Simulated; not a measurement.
The numbers below are computed, except where a source is named.
Am II, 94 electrons, occupied as [Rn] 5f7 6d1 (not the ground configuration).

Code: a radial shooting solver on a logarithmic mesh with Libxc functionals. Model: Dirac Kohn-Sham, PBE, spin-unpolarised, spherical densities, finite nucleus; open shells fill j = l - 1/2 first; Fermi nuclear charge, rms radius 5.9048 fm.

Energy parts (eV):
total: -829834.59
kinetic: 1032923.10
electron-nucleus: -2156804.84
Hartree: 307873.61
exchange-correlation: -13826.46

Orbitals (lengths in bohr, moments of r in powers of bohr; r(90%) holds 90 % of the orbital's charge):
orbital,occ.,eigenvalue (eV),<r^4>,r(90%),small-component weight
1s1/2,2,-125081.6,1.653e-07,0.0242,1.37e-01
2s1/2,2,-23652.74,0.00002204,0.0853,3.26e-02
2p1/2,2,-22862.16,0.00001244,0.0737,3.28e-02
2p3/2,4,-18368.04,0.00002483,0.0878,2.73e-02
3s1/2,2,-6034.611,0.0007824,0.207,1.12e-02
3p1/2,2,-5667.793,0.0006580,0.199,1.12e-02
3p3/2,4,-4623.608,0.001088,0.226,9.60e-03
3d3/2,4,-4038.299,0.0006824,0.201,9.50e-03
3d5/2,6,-3830.268,0.0007864,0.209,9.10e-03
4s1/2,2,-1568.398,0.01561,0.435,4.13e-03
4p1/2,2,-1400.112,0.01574,0.437,4.03e-03
4p3/2,4,-1123.481,0.02472,0.489,3.41e-03
4d3/2,4,-854.6520,0.02545,0.495,3.20e-03
4d5/2,6,-804.3010,0.02877,0.510,3.05e-03
4f5/2,6,-450.4780,0.02900,0.512,2.71e-03
4f7/2,8,-436.9958,0.03076,0.519,2.65e-03
5s1/2,2,-355.0997,0.2709,0.885,1.37e-03
5p1/2,2,-287.9489,0.3202,0.924,1.27e-03
5p3/2,4,-220.0067,0.5091,1.04,1.05e-03
5d3/2,4,-121.2428,0.8371,1.18,8.48e-04
5d5/2,6,-111.1299,0.9624,1.22,7.99e-04
5f5/2,6,-7.8506,14.21,2.22,3.62e-04
5f7/2,1,-6.7140,18.81,2.36,3.39e-04
6s1/2,2,-55.2149,6.835,1.99,3.26e-04
6p1/2,2,-35.8513,11.45,2.26,2.57e-04
6p3/2,4,-25.4000,21.99,2.66,1.86e-04
6d3/2,1,-6.2623,243.7,4.88,6.18e-05
6d5/2,0,-5.7607,313.3,5.21,5.35e-05

The highest occupied level is 6d3/2 at -6.262 eV. The density falls to 0.001 e/bohr^3 at r = 4.26 bohr. Summed over all electrons, <r^2> = 69.32 bohr^2, which gives a Langevin (diamagnetic) susceptibility term of -54.9 x 10^-6 cm^3/mol.

Time and hardware: the calculation behind this took 0.29 s (wall time) on one thread (processor not recorded).
